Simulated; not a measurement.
Initial-state core-level shifts of neutral francium when its valence configuration changes from [Rn] 7s1. Calculated with a radial shooting solver on a logarithmic mesh with Libxc functionals: Dirac Kohn-Sham, PBE, spin-unpolarised, spherical densities, finite nucleus; open shells are shared between the two j in proportion to 2j + 1; Fermi nuclear charge, rms radius 5.6951 fm. Shifts are changes of the shell-averaged eigenvalues in eV (positive: less bound); the change of the density at the nucleus, which sets a Mossbauer isomer shift, is in e/bohr^3, on a base of 4.087e+06.

valence	1s	3s	3p	4f	density at nucleus
7s0.5 7p0.5	-0.749	-0.749	-0.749	-0.749	-23.4
6d1	-0.662	-0.643	-0.643	-0.642	-51.1
7p1	-1.454	-1.453	-1.453	-1.453	-49.3
5f0.5 7s0.5	-1.927	-1.925	-1.925	-1.925	-18.3

Timing: 5 timed runs behind this took 0.24 to 0.58 s of wall time each (median 0.26 s), on one thread (processor not recorded).
